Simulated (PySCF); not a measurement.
CH6N (SMILES C[NH3+]), charge +1, singlet, at a GFN2-xTB geometry.

Here is a job for PySCF.
```python
from pyscf import gto, scf, dft, tdscf

mol = gto.M(
    atom='''
C     0.01083306    0.77896196    0.01718417
N    -0.00980468   -0.70501536   -0.01555288
H    -1.00520895    1.16711175    0.00210253
H    -0.51586148   -1.07647662    0.79977181
H    -0.47723789   -1.04020507   -0.86877347
H     0.50617443    1.12581341    0.92137446
H     0.54711375    1.16425966   -0.84721029
H     0.94865455   -1.07916738   -0.00149988
''',
    basis='cc-pvdz',
    charge=1,
    verbose=3,
)

mf = dft.RKS(mol)
mf.xc = 'm062x'
mf.kernel()
td = mf.TDA()
td.nstates = 5
td.kernel()
td.analyze()
```

**Question.** What does this run give for the lowest excitation energy found, HOMO energy, HOMO-LUMO gap, excitation energies found, nuclear repulsion energy?

**Answer.** 
```
Item                                                          Result
------------------------------  ------------------------------------
lowest excitation energy found                              11.01 eV
HOMO energy                                                -18.60 eV
HOMO-LUMO gap                                               14.36 eV
excitation energies found       11.01, 11.01, 12.94, 13.12, 13.12 eV
nuclear repulsion energy                                  48.0327 Eh
```

**Question.** Roughly what does it cost on one core?

**Answer.** very roughly 2.1 core-minutes.
